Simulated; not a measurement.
One start relaxed at several levels (unnamed code in def2-TZVP with def2 ECPs; no orbitals frozen; the program runs unrestricted): RuH4, multiplicity 5.

```xyz
5

Ru     0.0465     0.0042     0.0724
H     -0.0314     0.0022     1.7347
H      1.6478    -0.0071    -0.5796
H     -0.8289     1.4535    -0.6328
H     -0.8340    -1.4528    -0.5947
```
Charge 0, spin multiplicity 5.

MP2 started from a stationary point reached with r2SCANh/def2-TZVP with def2 ECPs; CCSD(T) started from a stationary point reached with r2SCANh/def2-TZVP with def2 ECPs. Bonds are judged by distance (1.2 times the sum of covalent radii, 1.32 for bridging hydrogen, 1.5 where pieces are held stiffly; atoms across a flat four-ring of two O, N, S or halogen bridges, and doubly bridged s-block atoms, are not joined).

The multiplicity alone is fixed; the levels may sit in different spatial states.

```
level      first stationary point  lowering from it (kcal/mol)                                                   final structure  point group  Ru–H bonds (Å)  lowest mode (cm⁻¹)  rough cost (core-s, shared machine)
---------  ----------------------  ---------------------------  ----------------------------------------------------------------  -----------  --------------  ------------------  -----------------------------------
r2SCANh                   minimum                          0.0  same bonds, four-coordinate with largest angles of 141° and 130°           Cs  1.606 to 1.671                 443                                   90
CAM-B3LYP                 minimum                          0.0  same bonds, four-coordinate with largest angles of 141° and 131°           Cs  1.606 to 1.679                 433                                   90
MP2                       minimum                          0.0  same bonds, four-coordinate with largest angles of 139° and 126°           Cs  1.576 to 1.629                 136        80 (from a pre-relaxed start)
CCSD(T)                   minimum                          0.0                                                                 ?           Cs               ?                   ?      2000 (from a pre-relaxed start)
```

Problem. Estimate the withheld CCSD(T) entries.

Solution. 
- CCSD(T), final structure: same bonds, four-coordinate with largest angles of 142° and 132°
- CCSD(T), Ru–H bonds (Å): 1.606 to 1.668
- CCSD(T), lowest mode (cm⁻¹): 396

Spin–orbit coupling is left out, which matters for heavy atoms.
r2SCANh: At this level the state lies 38.4 kcal/mol above the end found at multiplicity 1.
r2SCANh, CAM-B3LYP: At the end point <S²> = 6.01.
CAM-B3LYP: At this level the state lies 42.6 kcal/mol above the end found at multiplicity 1.
MP2: At this level the state lies 44.1 kcal/mol above the end found at multiplicity 1.
MP2: At the end point <S²> of the reference = 6.05.
CCSD(T): At this level the state lies 39.9 kcal/mol above the end found at multiplicity 1.
CCSD(T): At the end point <S²> of the reference = 6.06.
CCSD(T): Frozen orbitals beyond the core potentials: 0.
